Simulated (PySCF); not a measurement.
# How the electrostatic solvation energy scales with the dielectric constant

System: HClSSi (SMILES S[Si]Cl), singlet, at a GFN2-xTB geometry. Level: PBE0/6-31G run with PySCF. Sums are taken with unrounded values, so a last digit can differ.

IEF-PCM at a fixed geometry gives E(solvent) - E(gas) = -4.78 kcal/mol in dimethylsulfoxide (ε = 46.826). Other solvents: 2-propanol (ε = 19.264), dichloromethane (ε = 8.93), tetrahydrofuran (ε = 7.4257).

Question: Estimate the other solvents by scaling with f(ε) = (ε - 1)/(2ε + 1) (Onsager, for a dipole).

Answer: f = 0.4842 for dimethylsulfoxide; each estimate is -4.78 × f(ε)/0.4842.
| solvent | f(ε) | estimate (kcal/mol) | IEF-PCM run (kcal/mol) |
|---|---|---|---|
| 2-propanol | 0.4621 | -4.56 | -4.52 |
| dichloromethane | 0.4205 | -4.15 | -4.04 |
| tetrahydrofuran | 0.4054 | -4.00 | -3.86 |
The scaling leaves out higher multipoles, the cavity's shape and the solute's polarisation. Cavity and dispersion terms are in neither column.
